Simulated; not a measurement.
Molecular dynamics of CHClFSi, charge -1

input.yaml

```yaml
crystal:
  periodic: [false, false, false]
  atoms:
    - { symbol: C, position_ang: [-0.629008, -0.113269, 1.290987] }
    - { symbol: Si, position_ang: [0.070185, 0.030439, -0.265472] }
    - { symbol: F, position_ang: [1.54401, -0.056436, -1.091262] }
    - { symbol: Cl, position_ang: [-1.176392, 0.48758, -1.961213] }
    - { symbol: H, position_ang: [0.191185, -0.348313, 2.02697] }
total_charge: -1
basis:
  gaussian: { orbitals: def2-SVP }
hamiltonian:
  xc: pbe
  dispersion: d4
md:
  timestep: 0.5
  n_steps: 150
  ensemble: nvt_nose_hoover
  temperature: 700.0
  initial_velocities: maxwell_boltzmann
  seed: 837284
scf:
  lower_state_search: "off"
```

Command:

```bash
$ dft run input.yaml --threads 1 --pin off --max-ram 2048MiB --backend cpu --events-out ev --progress --plain --runs-dir out
```

It starts from a relaxed structure.

Output, in part (step lines, the closing report, with atoms numbered from 0):

```
md step     0: t =     0.00 fs  T =   700.0 K  F+E_penalty+E_count = -24148.68039785 eV  E_kin = 0.271446 eV  conserved = -24148.40895185 eV  (18 SCF iters)
[... lines left out ...]
Total energy: -24148.53924739 eV, -887.4424488738 hartree
Atom 0 at    -0.630858    -0.060663     1.304201 Å, force     1.612650    -0.004880     0.966222 eV/Å
Atom 1 at     0.065356    -0.057944    -0.282407 Å, force    -0.434773     0.260722     0.385662 eV/Å
Atom 2 at     1.535113    -0.007171    -1.079788 Å, force     0.395314    -0.035724    -0.155962 eV/Å
Atom 3 at    -1.171610     0.507172    -1.958594 Å, force    -0.060904    -0.132751    -0.054672 eV/Å
Atom 4 at     0.347310    -0.130152     2.033020 Å, force    -1.512287    -0.087367    -1.141250 eV/Å
Dipole moment:     0.312160     0.106923    -0.867162 e Å
```

The steps, from the saved trajectory:

```json
{"time (fs)": "0.0", "T (K)": "700", "potential energy less start (eV)": "0.000", "conserved less start (meV/atom)": "0.00"}
{"time (fs)": "2.5", "T (K)": "400", "potential energy less start (eV)": "0.118", "conserved less start (meV/atom)": "0.37"}
{"time (fs)": "5.0", "T (K)": "469", "potential energy less start (eV)": "0.091", "conserved less start (meV/atom)": "0.26"}
{"time (fs)": "7.5", "T (K)": "487", "potential energy less start (eV)": "0.083", "conserved less start (meV/atom)": "0.06"}
{"time (fs)": "10.0", "T (K)": "292", "potential energy less start (eV)": "0.160", "conserved less start (meV/atom)": "0.32"}
{"time (fs)": "12.5", "T (K)": "408", "potential energy less start (eV)": "0.115", "conserved less start (meV/atom)": "0.14"}
{"time (fs)": "15.0", "T (K)": "152", "potential energy less start (eV)": "0.216", "conserved less start (meV/atom)": "0.41"}
{"time (fs)": "17.5", "T (K)": "443", "potential energy less start (eV)": "0.102", "conserved less start (meV/atom)": "0.09"}
{"time (fs)": "20.0", "T (K)": "257", "potential energy less start (eV)": "0.176", "conserved less start (meV/atom)": "0.41"}
{"time (fs)": "22.5", "T (K)": "491", "potential energy less start (eV)": "0.084", "conserved less start (meV/atom)": "0.02"}
{"time (fs)": "25.0", "T (K)": "350", "potential energy less start (eV)": "0.141", "conserved less start (meV/atom)": "0.30"}
{"time (fs)": "27.5", "T (K)": "267", "potential energy less start (eV)": "0.174", "conserved less start (meV/atom)": "0.36"}
{"time (fs)": "30.0", "T (K)": "507", "potential energy less start (eV)": "0.080", "conserved less start (meV/atom)": "0.02"}
{"time (fs)": "32.5", "T (K)": "176", "potential energy less start (eV)": "0.212", "conserved less start (meV/atom)": "0.50"}
{"time (fs)": "35.0", "T (K)": "397", "potential energy less start (eV)": "0.125", "conserved less start (meV/atom)": "0.04"}
{"time (fs)": "37.5", "T (K)": "138", "potential energy less start (eV)": "0.228", "conserved less start (meV/atom)": "0.36"}
{"time (fs)": "40.0", "T (K)": "160", "potential energy less start (eV)": "0.219", "conserved less start (meV/atom)": "0.34"}
{"time (fs)": "42.5", "T (K)": "387", "potential energy less start (eV)": "0.131", "conserved less start (meV/atom)": "0.03"}
{"time (fs)": "45.0", "T (K)": "164", "potential energy less start (eV)": "0.221", "conserved less start (meV/atom)": "0.49"}
{"time (fs)": "47.5", "T (K)": "483", "potential energy less start (eV)": "0.097", "conserved less start (meV/atom)": "0.03"}
{"time (fs)": "50.0", "T (K)": "186", "potential energy less start (eV)": "0.216", "conserved less start (meV/atom)": "0.41"}
{"time (fs)": "52.5", "T (K)": "372", "potential energy less start (eV)": "0.144", "conserved less start (meV/atom)": "0.23"}
{"time (fs)": "55.0", "T (K)": "361", "potential energy less start (eV)": "0.151", "conserved less start (meV/atom)": "0.15"}
{"time (fs)": "57.5", "T (K)": "336", "potential energy less start (eV)": "0.162", "conserved less start (meV/atom)": "0.19"}
{"time (fs)": "60.0", "T (K)": "366", "potential energy less start (eV)": "0.153", "conserved less start (meV/atom)": "0.23"}
{"time (fs)": "62.5", "T (K)": "190", "potential energy less start (eV)": "0.224", "conserved less start (meV/atom)": "0.44"}
{"time (fs)": "65.0", "T (K)": "557", "potential energy less start (eV)": "0.082", "conserved less start (meV/atom)": "0.01"}
{"time (fs)": "67.5", "T (K)": "280", "potential energy less start (eV)": "0.196", "conserved less start (meV/atom)": "0.58"}
{"time (fs)": "70.0", "T (K)": "650", "potential energy less start (eV)": "0.053", "conserved less start (meV/atom)": "-0.01"}
{"time (fs)": "72.5", "T (K)": "386", "potential energy less start (eV)": "0.162", "conserved less start (meV/atom)": "0.40"}
{"time (fs)": "75.0", "T (K)": "446", "potential energy less start (eV)": "0.141", "conserved less start (meV/atom)": "0.35"}
```

The run went to its last step. The conserved energy stayed within 0.58 meV per atom of its start (net change 0.35 meV per atom), so the integration is sound. The mean temperature of the second half is 51 % below the set value. A run of 0.075 ps of so small a system gives no equilibrium averages. Limits of this set-up: an anion without diffuse functions, the dipole of an ion depends on the origin.

The same pairs are bonded in the first frame and the last. Pairs count as bonded within 1.25 times the sum of covalent radii (0.12 Å more for H–H).

Last frame:

```xyz
5
Properties=species:S:1:pos:R:3
C -0.631 -0.061 1.304
Si 0.065 -0.058 -0.282
F 1.535 -0.007 -1.080
Cl -1.172 0.507 -1.959
H 0.347 -0.130 2.033
```

The run took 2 min on 1 thread of Arm Neoverse V2, on a shared host, peak memory 0.089 GiB.
